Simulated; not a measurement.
Values are calculated unless marked as measured or tabulated.
Kinetic energies: the exact non-interacting value of the Kohn-Sham orbitals and orbital-free approximations, as 100 (|E| - |E exact|)/|E exact|, negative where the magnitude is too small. Species: N [He] 2s2 2p3; Ge3+ [Ar] 3d10 4s1; Cd [Kr] 4d10 5s2; Lr2+ [Rn] 5f14 7s1; Eu+ [Xe] 4f7 6s1. Code: a radial shooting solver on a logarithmic mesh with Libxc functionals. Model: non-relativistic Kohn-Sham, r2SCAN, spin-polarised, spherical densities, point nucleus; meta-GGA in the generalised Kohn-Sham scheme. Every spin shell is full or empty, so the densities are truly spherical. Functionals are evaluated on that one density, not self-consistently.

exact (hartree): N 54.4338; Ge3+ 2073.57; Cd 5465.32; Lr2+ 33556.8; Eu+ 10423.7
Thomas-Fermi: N -9.06; Ge3+ -6.16; Cd -5.34; Lr2+ -4.24; Eu+ -5.01
von Weizsacker: N -18.93; Ge3+ -51.63; Cd -57.87; Lr2+ -67.49; Eu+ -61.49
TF + vW: N +72.00; Ge3+ +42.21; Cd +36.79; Lr2+ +28.28; Eu+ +33.51
LC94: N +0.22; Ge3+ -0.03; Cd +0.09; Lr2+ +0.05; Eu+ 0.00
revAPBEK: N +0.94; Ge3+ +0.29; Cd +0.33; Lr2+ +0.18; Eu+ +0.20
Perdew 92: N -0.04; Ge3+ -0.78; Cd -0.65; Lr2+ -0.62; Eu+ -0.72
Pearson: N -3.09; Ge3+ -1.19; Cd -0.91; Lr2+ -0.75; Eu+ -0.92
LKT: N +45.14; Ge3+ +22.89; Cd +19.52; Lr2+ +14.49; Eu+ +17.50
PG1: N +38.22; Ge3+ +18.13; Cd +15.35; Lr2+ +11.27; Eu+ +13.68
DePristo-Kress: N -0.63; Ge3+ -0.12; Cd -0.07; Lr2+ -0.19; Eu+ -0.19

Cost: 5 timed runs behind this needed 0.28 to 0.78 s of wall time each (median 0.5 s), on one thread (processor not recorded).
